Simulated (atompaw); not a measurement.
**rhenium (Re): PAW (atompaw) pseudisation with PBEsol, scalar-relativistic reference atom.**

```
Element                 : Re (Z = 75)
Generator               : atompaw 4.2.0.5
Type                    : PAW
Functional              : PBEsol
Relativity              : scalar-relativistic
Frozen core             : [Xe] 4f14
Valence charge          : 7
Reference configuration : 5d5 6s1 6p0 (charge +1)
Partial waves           : 6s (bound): rc 1.90 bohr; 6s channel at 2.3 Ry: rc 3.00 bohr; 6p (bound, empty): rc 3.00 bohr; 6p channel at 0.1 Ry: rc 3.00 bohr; 5d (bound): rc 3.00 bohr; 5d channel at 0.75 Ry: rc 3.00 bohr
Local potential         : bessel scheme, radius 2.20 bohr
Core correction         : smooth core density matched at 1.60 bohr
Augmentation charge     : sinc compensation charge, radius 2.50 bohr; PAW radius 3.00 bohr; waves and projectors: custom polynom2 7 10 vanderbiltortho
```

All-electron outer shells of the reference configuration (PBEsol, scalar-relativistic, ld1.x):

| shell | level (eV) | outermost node (bohr) | outermost maximum (bohr) |
| --- | --- | --- | --- |
| 4f | -50.12 | – | 0.41 |
| 5d | -12.99 | 0.62 | 1.41 |
| 6s | -12.73 | 1.24 | 2.48 |
| 6p | -6.93 | 1.47 | 3.22 |

(1) Estimate the cutoffs (Ry, on a coarse ladder) from which the occupation-weighted sum of valence levels, in a spherical-Bessel basis at the reference potential, stays within 10 and 1 mRy of its value at 400 Ry.

(2) Does the potential have ghost states?

(3) Is the overlap operator S = 1 + Σ q|β⟩⟨β| positive definite (Bessel basis up to 400 Ry)?

Results:

(1) 21 Ry and 40 Ry.

(2) Ghost state, extra bound levels that the all-electron valence spectrum of the same l lacks: s at -74.8 eV. A true bound ghost makes a file unfit for plane-wave use.

(3) Yes: its lowest eigenvalue is 0.24 (s channel).

Time and hardware: the atompaw run behind this took 29 s (wall time) on one thread (processor not recorded).
